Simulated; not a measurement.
Results of a calculation; reference values are marked as such.
Problem. Coulomb parameter of the 3d shell of the scandium ion Sc+ in the model configuration [Ar] 3d1 4s1, as a second difference U = [E(n + 0.25) + E(n - 0.25) - 2 E(n)] / (0.25)^2 with all orbitals relaxed. "Bare": the charge of the atom changes with n. "Screened": the 4s shell takes up the change at fixed total charge, which measures U(3d,3d) + U(4s,4s) - 2 U(3d,4s). Code: a radial shooting solver on a logarithmic mesh with Libxc functionals. Model: scalar-relativistic Kohn-Sham, BLYP, spin-unpolarised, spherical densities, finite nucleus; Fermi nuclear charge, rms radius 3.5459 fm. Estimate both.

Solution. U(bare) = 11.016 eV, U(screened by 4s) = 2.232 eV, against the Slater integral F0(3d,3d) = 14.880 eV with frozen orbitals.

Timing: 5 timed runs behind this needed 0.09 to 0.1 s of wall time each (median 0.09 s), on one thread of Intel Xeon Platinum 8375C. The hosts were shared with other jobs, which can slow a run.
